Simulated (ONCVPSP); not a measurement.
## Fr (Z = 87): one change to an ONCV potential, before and after

| Quantity | Value |
| --- | --- |
| Element | Fr (Z = 87) |
| Generator | ONCVPSP 4.0.1 |
| Type | optimised norm-conserving Vanderbilt (ONCV) |
| Functional | PBEsol |
| Relativity | scalar-relativistic |
| Frozen core | [Xe] 4f14 5d10 |
| Valence charge | 9 |
| Reference configuration | 6s2 6p6 7s0.5 (charge +0.5) |
| Partial waves | 6s+7s: rc 2.25 bohr, ncon 5, nbas 9, qcut 4.3 1/bohr, 3 projectors, debl 2.6 Ha; 6p: rc 2.80 bohr, ncon 4, nbas 8, qcut 5.7 1/bohr, 1 projector; d scattering state at 0.2 Ha: rc 2.65 bohr, ncon 5, nbas 8, qcut 4 1/bohr, 1 projector |
| Local potential | polynomial inside 1.45 bohr (lpopt 3, dvloc0 1 Ha) |
| Core correction | Teter function, fcfact 2.75, rcfact 1.1 |

In the d channel the program set the typed energies aside and used 0.050 Ha.

All-electron outer shells of the reference configuration (PBEsol, scalar-relativistic, ld1.x):

```csv
shell,level (eV),outermost node (bohr),outermost maximum (bohr)
6s,-31.01,0.88,1.58
6p,-14.70,1.01,1.93
7s,-3.94,2.11,4.30
```

Change: s: rc 2.64.

Cutoffs: the cutoffs (Ha) at which the residual kinetic energy of the hardest occupied pseudo-wave falls to 1 and 0.1 mHa per electron; they do not see the model core or the augmentation charge, which bear on the density cutoff. Errors are all-electron minus pseudo energies relative to the spin-unpolarised reference configuration.

How do hardness, ghosts and transferability respond?

The potential gets softer (9.3 Ha and 37 Ha → 8.4 Ha and 11 Ha); the errors of the 4 common tests hardly move; neither file shows a bound ghost. A larger radius leaves more room for a smooth pseudo-wave, so fewer plane waves are needed.

```csv
quantity,base,changed
"cutoff, loose",9.3 Ha,8.4 Ha
"cutoff, tight",37 Ha,11 Ha
loose cutoff by channel,"s 9.3 Ha, p 8.4 Ha","s 7.5 Ha, p 8.4 Ha"
bound ghosts,none,none
GHOST(+) flags under 300 eV,"p at 15.5 eV, s at 64.8 eV","p at 15.5 eV, s at 71.5 eV"
"error for 6s2 6p6 7s1, meV [ΔE -1.52 eV]",+0.1,+0.1
"error for 6s2 6p6 7s0, meV [ΔE 2.45 eV]",0.0,0.0
"error for 6s2 6p6 7s0 7p1, meV [ΔE 0.07 eV]",+18,+18
"error for 6s2 6p6 6d0.5 7s0.5, meV [ΔE -0.55 eV]",+0.2,+0.2
p: phases at 2.85 bohr within 0.05 rad from the reference energy up to (Ha; the scan ends near 5),0.1,0.1
d: phases at 2.70 bohr within 0.05 rad from the reference energy up to (Ha; the scan ends near 5),0.8,0.8
"rms error of d²Exc/dni dnj with the model core, mHa",2.99,2.69
```

The ONCVPSP run behind this took 6.2 s (wall time) on one thread (processor not recorded).
